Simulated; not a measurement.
Values are calculated unless marked as measured or tabulated.
All-electron atom: Sc12+ in [He] 2s1.5 2p5 3s0.5 (fractional occupations, a model configuration). Code: a radial shooting solver on a logarithmic mesh with Libxc functionals. Model: Dirac Kohn-Sham, PBE, spin-unpolarised, spherical densities, point nucleus; open shells fill j = l - 1/2 first.

Normalised radial functions P(r) = r R(r) (large component), r in bohr:

```
   r/bohr * 2p1/2, o 3p3/2 (the largest magnitude, 1.77, reaches the edge; | marks zero, & curves that meet)
 0.004668                             &
 0.006531                             &
  0.00914                             &
  0.01279                             o*
  0.01775                             |&
  0.02484                             |o*
  0.03477                             | o *
  0.04865                             |  o   *
  0.06808                             |    o     *
  0.09526                             |       o        *
   0.1333                             |         o           *
   0.1865                             |          o               *
    0.261                             |       o                  *
   0.3653                             o                     *
   0.5071                  o          |            *
   0.7096           o                 |    *
   0.9929             o               |*
    1.389                     o       *
    1.944                           o *
    2.721                             &
```

2p1/2: eigenvalue -746.85 eV, 0 radial nodes, <r> = 0.290 bohr, 90 % of the charge inside 0.473 bohr. 3p3/2 (empty): eigenvalue -278.98 eV, 1 radial node at r = 0.361 bohr, <r> = 0.835 bohr, 90 % of the charge inside 1.24 bohr.

The run behind this took 0.09 s (wall time) on one thread (processor not recorded).
